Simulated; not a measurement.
Start from `[CH3][Al]([CH3])[C]#N` and change one atom or group to get `[CH3][Al]([CH3])[CH2]F`.

PBE0-D4/def2-TZVP geometries, multiplicity 1. Each molecule was computed in one conformer, which needn't be the lowest.

```json
{"property": "size of the dipole moment (PBE/def2-TZVPP) / D", "`[CH3][Al]([CH3])[C]#N`": "4.20"}
{"property": "HOMO energy (B3LYP/def2-TZVPP) / eV", "`[CH3][Al]([CH3])[C]#N`": "-8.18"}
{"property": "HOMO energy (PBE/def2-TZVPP) / eV", "`[CH3][Al]([CH3])[C]#N`": "-7.11"}
{"property": "LUMO energy (B3LYP/def2-TZVPP) / eV", "`[CH3][Al]([CH3])[C]#N`": "-1.88"}
{"property": "LUMO energy (PBE/def2-TZVPP) / eV", "`[CH3][Al]([CH3])[C]#N`": "-2.45"}
{"property": "HOMO energy (ωB97M-V/def2-TZVPP) / eV", "`[CH3][Al]([CH3])[C]#N`": "-10.63"}
```

What does the change do to each property? (An estimate is asked.)

Computed: 
```
                                      property  `[CH3][Al]([CH3])[CH2]F`  shift
size of the dipole moment (PBE/def2-TZVPP) / D                      1.78  -2.42
           HOMO energy (B3LYP/def2-TZVPP) / eV                     -7.16   1.02
             HOMO energy (PBE/def2-TZVPP) / eV                     -5.94   1.17
           LUMO energy (B3LYP/def2-TZVPP) / eV                     -0.88   1.00
             LUMO energy (PBE/def2-TZVPP) / eV                     -1.41   1.04
         HOMO energy (ωB97M-V/def2-TZVPP) / eV                     -9.65   0.98
```

Dipoles are sizes alone; their direction can turn.

B3LYP here is the variant with VWN-RPA as its local correlation; programs differ in this.

Positive LUMOs are unbound, so they and the gaps depend on the basis.

Wall-clock times of runs on species here (11 to 13 atoms): PBE0-D4/def2-TZVPP single point (2 runs), 2.5 to 2.6 s each; B97M-V/def2-TZVPP single point (2 runs), 8 to 8.5 s each; wB97M-V/def2-TZVPP single point (2 runs), 10 s each; PBE0-D4/def2-TZVP relaxation (2 runs), 14 to 21 s each; PBE0-D4/def2-TZVP vibrational analysis (2 runs), 2.2 to 2.6 min each. They ran on 4 threads of Arm Neoverse V1 or Arm Neoverse V2. The hosts were shared with other jobs. The program was a development build.
